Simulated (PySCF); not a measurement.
CH₃O, charge -1, singlet, geometry from GFN2-xTB (a state made from the parent by changing its charge) (in this run its highest filled SCF level lies above zero, so its values depend strongly on the basis, on diffuse functions most of all), with bond 5-1 at 2.0 times its length; PySCF with PBE/def2-SVP.

Here is a job for PySCF.
```python
from pyscf import gto, scf, dft

mol = gto.M(
    atom='''
C    -0.513902    0.076268    0.022236
O     0.764491   -0.113457   -0.033078
H    -1.000216   -0.074947    1.060916
H    -0.878623    1.133456   -0.273663
H    -1.793465   -1.293178   -1.334317
''',
    basis='def2-svp',
    charge=-1,
    spin=0,
    verbose=4,
)

mf = dft.RKS(mol)
mf.xc = 'pbe'
mf.init_guess = '1e'
mf = mf.newton()
mf.kernel()
mf.analyze()
```

Task: Predict the main parts of the log of this PySCF run.

Result: 
```
PySCF version 2.14.0

[INPUT] verbose = 4
[INPUT] num. atoms = 5
[INPUT] num. electrons = 18
[INPUT] charge = -1
[INPUT] spin (= nelec alpha-beta = 2S) = 0
[INPUT] symmetry False subgroup None
[INPUT] Mole.unit = angstrom
[INPUT] Symbol           X                Y                Z      unit          X                Y                Z       unit  Magmom
[INPUT]  1 C     -0.513902000000   0.076268000000   0.022236000000 AA   -0.971134034866   0.144125632068   0.042019950106 Bohr   0.0
[INPUT]  2 O      0.764491000000  -0.113457000000  -0.033078000000 AA    1.444678614695  -0.214402656915  -0.062508360748 Bohr   0.0
[INPUT]  3 H     -1.000216000000  -0.074947000000   1.060916000000 AA   -1.890134305408  -0.141629303858   2.004840681169 Bohr   0.0
[INPUT]  4 H     -0.878623000000   1.133456000000  -0.273663000000 AA   -1.660356836744   2.141921414245  -0.517148120427 Bohr   0.0
[INPUT]  5 H     -1.793465000000  -1.293178000000  -1.334317000000 AA   -3.389157663993  -2.443752250313  -2.521493693351 Bohr   0.0

nuclear repulsion = 32.6099683496836
number of shells = 21
number of NR pGTOs = 69
number of NR cGTOs = 43
basis = def2-svp
ecp = {}

******** <class 'pyscf.soscf.newton_ah.SecondOrderRKS'> ********
method = SecondOrderRKS
initial guess = 1e
damping factor = 0
level_shift factor = 0
DIIS = <class 'pyscf.scf.diis.CDIIS'>
diis_start_cycle = 1
diis_space = 8
diis_damp = 0
SCF conv_tol = 1e-09
SCF conv_tol_grad = None
SCF max_cycles = 50
direct_scf = True
direct_scf_tol = 1e-13
XC library pyscf.dft.libxc version 7.1.2
    S. Lehtola, C. Steigemann, M. J. T. Oliveira, and M. A. L. Marques,  SoftwareX 7, 1–5 (2018)
XC functionals = pbe
    J. P. Perdew, K. Burke, and M. Ernzerhof,  Phys. Rev. Lett. 77, 3865 (1996)
    J. P. Perdew, K. Burke, and M. Ernzerhof,  Phys. Rev. Lett. 78, 1396 (1997)
    J. P. Perdew, K. Burke, and M. Ernzerhof,  Phys. Rev. Lett. 77, 3865 (1996)
    J. P. Perdew, K. Burke, and M. Ernzerhof,  Phys. Rev. Lett. 78, 1396 (1997)
radial grids:
    Treutler-Ahlrichs [JCP 102, 346 (1995); DOI:10.1063/1.469408] (M4) radial grids

becke partition: Becke, JCP 88, 2547 (1988); DOI:10.1063/1.454033
pruning grids: <function nwchem_prune>
grids dens level: 3
symmetrized grids: False
atomic radii adjust function: <function treutler_atomic_radii_adjust>
small_rho_cutoff = 0
******** <class 'pyscf.dft.rks.RKS'> Newton solver flags ********
SCF tol = 1e-09
conv_tol_grad = None
max. SCF cycles = 50
direct_scf = True
direct_scf_tol = 1e-13
max_cycle_inner = 12
max_stepsize = 0.05
ah_start_tol = 1e+09
ah_level_shift = 0
ah_conv_tol = 1e-12
ah_lindep = 1e-14
ah_start_cycle = 1
ah_max_cycle = 40
ah_grad_trust_region = 2.5
kf_interval = 4
kf_trust_region = 5
canonicalization = True
Set conv_tol_grad to 3.16228e-05
Initial guess from hcore.
  HOMO = -8.49435138321271  LUMO = -8.05649170134952  gap/eV = 11.91477
tot grids = 57624
  HOMO = 0.561787356369208  LUMO = 0.708508872606304  gap/eV = 3.99250
Initial guess E= -91.4896714501479  |g|= 3.75125
macro= 0  E= -96.3493832596166  delta_E= -4.85971  |g|= 5.289  3 KF 15 JK
macro= 1  E= -108.945022681097  delta_E= -12.5956  |g|= 3.82556  3 KF 15 JK
macro= 2  E= -113.347806891093  delta_E= -4.40278  |g|= 1.84764  3 KF 15 JK
macro= 3  E= -114.65255046083  delta_E= -1.30474  |g|= 0.472134  3 KF 16 JK
macro= 4  E= -114.710833943722  delta_E= -0.0582835  |g|= 0.167802  3 KF 13 JK
macro= 5  E= -114.758744550473  delta_E= -0.0479106  |g|= 0.14004  2 KF 7 JK
macro= 6  E= -114.796512849158  delta_E= -0.0377683  |g|= 0.00520759  5 KF 23 JK
macro= 7  E= -114.796517346281  delta_E= -4.49712e-06  |g|= 3.06618e-05  3 KF 15 JK
macro= 8  E= -114.796517346281  delta_E= -3.41061e-13  |g|= 9.05435e-06  1 KF 2 JK
Canonicalize SCF orbitals
macro X = 9  E=-114.796517346281  |g|= 9.05435e-06  total 27 KF 131 JK
converged SCF energy = -114.796517346281
**** SCF Summaries ****
Total Energy =                        -114.796517346281078
Nuclear Repulsion Energy =              32.609968349683569
One-electron Energy =                 -225.151354022275939
Two-electron Energy =                   77.744868326311291
Two-electron Coulomb Energy =           92.774356057683420
DFT Exchange-Correlation Energy =      -15.029487731372136
HOMO-LUMO gap [eV] =                     3.992495815767318
**** MO energy ****
MO #1   energy= -18.4943363312276  occ= 2
MO #2   energy= -9.74970420333987  occ= 2
MO #3   energy= -0.65110106256821  occ= 2
MO #4   energy= -0.312353101378179 occ= 2
MO #5   energy= -0.158191471192746 occ= 2
MO #6   energy= -0.127873138030167 occ= 2
MO #7   energy= -0.074023529758661 occ= 2
MO #8   energy= 0.0408413132568172 occ= 2
MO #9   energy= 0.0659441951702742 occ= 2
MO #10  energy= 0.154924988990687  occ= 0
MO #11  energy= 0.253376480026782  occ= 0
MO #12  energy= 0.301483537177286  occ= 0
MO #13  energy= 0.395621350300697  occ= 0
MO #14  energy= 0.659693546789339  occ= 0
MO #15  energy= 0.699409875237066  occ= 0
MO #16  energy= 0.720038575657138  occ= 0
MO #17  energy= 0.735077497321045  occ= 0
 ** Mulliken pop on meta-lowdin orthogonal AOs  **
 ** Mulliken pop  **
 ** Mulliken atomic charges  **
charge of    0C =      0.03072
charge of    1O =     -0.51726
charge of    2H =     -0.00218
charge of    3H =     -0.00217
charge of    4H =     -0.50910

WARN: System has nonzero charge -1; the dipole moment is origin-dependent.
Location of origin: [0. 0. 0.]

Dipole moment(X, Y, Z, Debye):  2.81932,  3.39077,  3.32703
```
